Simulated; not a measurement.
## Abstraction of H: C2H3FSn + Te(CH2)(CH3) → C2H2FSn + Te(CH3)2

Gas-phase species: C2H3FSn `C#[C][SnH2][F]`, singlet; Te(CH2)(CH3), doublet; C2H2FSn `C#[C][SnH][F]`, doublet; Te(CH3)2 (dimethyl telluride), singlet. A radical takes H: the energy is the difference in strength between the Sn–H bond broken and the C–H bond made.

Shapes, held fixed at every level: PBE0-D4/def2-TZVP. Flexible molecules stand in one conformer, not always the lowest. Programs: an electronic-structure code. The zero-point and thermal change to 298 K, harmonic and unscaled (PBE0-D4/def2-TZVP), is +15.0 kJ/mol.

```csv
level,kind,ΔH(298 K) (kJ/mol),less CCSD(T)/def2-TZVPP,core time (sum over the molecules)
MP2/def2-TZVPP,perturbation theory,-97.1,-13.1,–
PBE-D4/def2-TZVPP,GGA,-96.6,-12.6,31 s
r2SCAN-D4/def2-TZVPP,meta-GGA,-87.0,-3.0,67 s
BHLYP-D4/def2-TZVPP,global hybrid,-86.8,-2.8,45 s
PBE0-D4/def2-TZVPP,global hybrid,-92.2,-8.2,37 s
B2PLYP/def2-TZVPP,double hybrid,-91.8,-7.8,70 s
CCSD(T)/def2-TZVPP,coupled cluster or CI,-84.0,0.0,–
```

The highest level, CCSD(T)/def2-TZVPP, gives ΔH(298 K) = -84.0 kJ/mol; the levels span -97.1 to -84.0. The column of differences is taken from that level and isn't an error. No measured value is set beside it here. Spin contamination: Te(CH2)(CH3) (⟨S²⟩ up to 0.78). Open shells run unrestricted. For atoms past krypton def2 sets carry core potentials with scalar relativity. Outer-core shells of Sn, Te are correlated, in sets that cover them unevenly. Core time is wall time times threads, on shared x86 and Arm servers, and rough.

Cost: 28 timed runs behind this (inputs of 6 to 9 atoms) took 1.4 s to 3.5 min of wall time each (median 5.5 s), on 2 to 4 threads of Intel Xeon Platinum 8581C (where recorded). Among them: PBE-D4/def2-TZVPP single point (4 runs), 1.4 to 4.5 s each; CCSD(T)/def2-TZVPP single point (4 runs), 87 s to 3.2 min each. The times give a sense of scale, and aren't a controlled comparison. Some hosts were shared with other jobs. The program was a development build.
